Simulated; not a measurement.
Reactions of C₂H₆OSn (`C[CH2][Sn][OH]`).

Gas-phase electronic energies from the program, PBE0-D4/def2-TZVP geometries. CCSD(T)/CBS is the MP2 limit (def2-TZVPP, def2-QZVPP) plus CCSD(T) − MP2 in def2-TZVPP, frozen cores. This one scheme is used for every species, atoms too. Functionals use def2-TZVPP. No spin–orbit coupling; open shells (•) take unrestricted orbitals. Spin–orbit coupling would lower the free atoms: a little for C, O; strongly for Sn. def2 core potentials past Kr. For Sn outer-core shells are correlated without core-valence functions, so the limit isn't a true one: a few kJ/mol of doubt a bond, and 10 to 20 or more in all where bonds break to atoms. One conformer a species, not always the lowest.

```json
{"reaction": "`C[CH2][Sn][OH]` + NH₃ → `[NH2][Sn][OH]` + ethane", "PBE0-D4 (kcal/mol)": "-18.2", "MP2/CBS(def2) (kcal/mol)": "-19.1", "CCSD(T)/CBS(def2) (kcal/mol)": "-18.5"}
{"reaction": "`C[CH2][Sn][OH]` → `[CH3][SnH2][CH]=O`", "PBE0-D4 (kcal/mol)": "43.4", "MP2/CBS(def2) (kcal/mol)": "49.1", "CCSD(T)/CBS(def2) (kcal/mol)": "44.2"}
{"reaction": "`C[CH2][Sn][OH]` → 2 C• + 6 H• + O• + Sn•", "PBE0-D4 (kcal/mol)": "857.5", "MP2/CBS(def2) (kcal/mol)": "873.6", "CCSD(T)/CBS(def2) (kcal/mol)": "863.8"}
{"reaction": "`C[CH2][Sn][OH]` + CH₃OH → `C[O][Sn][OH]` + ethane", "PBE0-D4 (kcal/mol)": "-25.9", "MP2/CBS(def2) (kcal/mol)": "-27.7", "CCSD(T)/CBS(def2) (kcal/mol)": "-26.9"}
{"reaction": "`C[CH2][Sn][OH]` → `[CH2]` (triplet) + `[CH3][Sn][OH]`", "PBE0-D4 (kcal/mol)": "100.7", "MP2/CBS(def2) (kcal/mol)": "104.4", "CCSD(T)/CBS(def2) (kcal/mol)": "101.3"}
{"reaction": "`C[CH2][Sn][OH]` + `CC[Si]OC` → `C[CH2][Sn][CH2]C` + `CO[Si]O`", "PBE0-D4 (kcal/mol)": "-14.5", "MP2/CBS(def2) (kcal/mol)": "-16.2", "CCSD(T)/CBS(def2) (kcal/mol)": "-15.4"}
{"reaction": "`C[CH2][Sn][OH]` + NH₃ → `C[CH2][Sn][NH2]` + H₂O", "PBE0-D4 (kcal/mol)": "5.2", "MP2/CBS(def2) (kcal/mol)": "4.5", "CCSD(T)/CBS(def2) (kcal/mol)": "4.9"}
{"reaction": "`C[CH2][Sn][OH]` + HCl → `[OH][Sn][Cl]` + ethane", "PBE0-D4 (kcal/mol)": "-42.2", "MP2/CBS(def2) (kcal/mol)": "-42.4", "CCSD(T)/CBS(def2) (kcal/mol)": "-41.4"}
{"reaction": "`C[CH2][Sn][OH]` + ethane → `C[CH2][Sn][CH2]C` + H₂O", "PBE0-D4 (kcal/mol)": "25.1", "MP2/CBS(def2) (kcal/mol)": "24.4", "CCSD(T)/CBS(def2) (kcal/mol)": "24.6"}
{"reaction": "`C[CH2][Sn][OH]` + H₂O → `[OH][Sn][OH]` + ethane", "PBE0-D4 (kcal/mol)": "-26.4", "MP2/CBS(def2) (kcal/mol)": "-27.4", "CCSD(T)/CBS(def2) (kcal/mol)": "-26.9"}
```

Largest T1 diagnostic: 0.018, for `[OH][Sn][OH]`.

Wall-clock times of runs on species here (2 to 15 atoms): PBE0-D4/def2-TZVPP single point (17 runs), 0.2 to 8.5 s each on 2 to 4 threads, plus one NVIDIA H100 GPU for one of the runs; PBE0-D4/def2-TZVP relaxation (17 runs), 0.65 s to 2.4 min each on 2 to 4 threads, plus one NVIDIA H100 GPU for 2 of the runs; MP2/def2-QZVPP single point (7 runs), 4.1 to 26 s each on 2 to 4 threads, plus one NVIDIA H100 GPU for one of the runs; PBE0-D4/def2-TZVP vibrational analysis (15 runs), 0.8 s to 2.6 min each on 2 to 4 threads, plus one NVIDIA H100 GPU for one of the runs. They ran on AMD EPYC 7R13 or Arm Neoverse V2 (where recorded). Some hosts and some GPUs were shared, so the times are rough. The program was a development build.
